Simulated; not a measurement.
A geometry relaxed with B3LYP-D3(BJ)/def2-TZVP, charge 0, multiplicity 1:

```xyz
8

B      0.2086     0.9705    -0.1090
B      1.2081    -0.3958    -0.4398
O      0.1134    -1.2160    -0.4309
C     -0.8985    -0.1608    -0.1449
H      0.1221     2.1392     0.0777
H      2.3042    -0.8179    -0.6382
H     -1.6365    -0.1270    -0.9515
H     -1.4213    -0.3921     0.7876
```

### Question
Write the SMILES and the bond lengths and angles.

### Answer
`B1BOC1`
Bonds (Å): B1–B2 1.725, B1–C4 1.583, B1–H5 1.187, B2–O3 1.368, B2–H6 1.191, O3–C4 1.490, C4–H7 1.094, C4–H8 1.094. Bond angles (°): B2–B1–C4 80.5, B2–B1–H5 148.5, C4–B1–H5 131.0, B1–B2–O3 90.6, B1–B2–H6 147.8, O3–B2–H6 121.7, B2–O3–C4 96.9, B1–C4–O3 92.0, B1–C4–H7 117.8, B1–C4–H8 117.8, O3–C4–H7 109.8, O3–C4–H8 109.8, H7–C4–H8 108.2.
